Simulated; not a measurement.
Cost and result up the ladder for Ru(C5H4Me)(CO)2(CHO) (C₉H₈O₃Ru) (21 atoms). Total charge 0; singlet. Geometry: PBE-D4/def2-SVP.

```xyz
21

Ru    0.746   -0.319   -0.361
C    -1.014    0.488    0.952
C    -1.665   -0.231    2.096
C     0.053    1.433    1.035
C     0.317    1.932   -0.296
C    -0.617    1.326   -1.193
C    -1.417    0.409   -0.440
H    -2.024   -1.234    1.797
H    -2.544    0.344    2.455
H    -0.970   -0.351    2.949
H     0.586    1.719    1.950
H     1.073    2.681   -0.563
H    -0.677    1.485   -2.276
H    -2.225   -0.216   -0.839
C     0.682   -2.087    0.229
O     0.606   -3.175    0.640
C     2.597   -0.269   -0.189
O     3.753   -0.203   -0.049
C     0.891   -1.097   -2.268
O    -0.058   -1.169   -3.020
H     1.906   -1.468   -2.607
```

The program on 4 threads of Arm Neoverse V1 on a shared host. Times are rough, and most runs start from the orbitals of an earlier one. PBE0-D4/def2-TZVP serves as the yardstick here, not as an exact answer. Differences are given only for rows in sets of like size (and for xTB, whose basis is part of the method), since another set adds its own error. Binding counts from free atoms at the same level (Ru quintet, C triplet, H doublet, O triplet; other spins of the atoms weren't run), without zero-point energy or a counterpoise term.

In the def2 sets Ru takes a core potential; there is no spin–orbit coupling. Correlated methods freeze 12 core orbitals; core or outer-core shells of Ru are correlated, in sets that lack core-valence functions. The rows differ in basis, and correlated rows in double-zeta sets carry the largest basis error.

Correlated methods converge slowly with the basis, most of all in double-zeta sets.

| level | functions | binding energy per atom (eV) | difference from PBE0-D4/def2-TZVP (eV) | remarks |
| --- | --- | --- | --- | --- |
| PBE-D4/def2-TZVP | 460 | 5.28 | 0.20 | – |
| MP2/def2-SVP | 239 | 5.06 | – | test for broken spin undecided |
| r2SCAN-D4/def2-TZVP (with forces) | 460 | 5.09 | 0.01 | – |
| LDA (SPW92)/def2-TZVP | 460 | 5.95 | 0.88 | – |
| PBE0-D4/def2-SVP | 239 | 5.14 | – | – |
| PBE0-D4/def2-TZVP | 460 | 5.07 | 0.00 | – |
| BLYP-D4/def2-TZVP | 460 | 5.07 | 0.00 | – |
| PBE-D4/def2-SVP | 239 | 5.35 | – | – |

**Question.** Estimate how long each takes.

**Answer.** PBE-D4/def2-SVP 6 s; LDA (SPW92)/def2-TZVP 7 s; MP2/def2-SVP 9 s; PBE0-D4/def2-SVP 9.5 s; PBE-D4/def2-TZVP 13 s; BLYP-D4/def2-TZVP 13 s; r2SCAN-D4/def2-TZVP (with forces) 26 s; PBE0-D4/def2-TZVP 26 s. On shared hardware such times vary by a factor of up to 3.
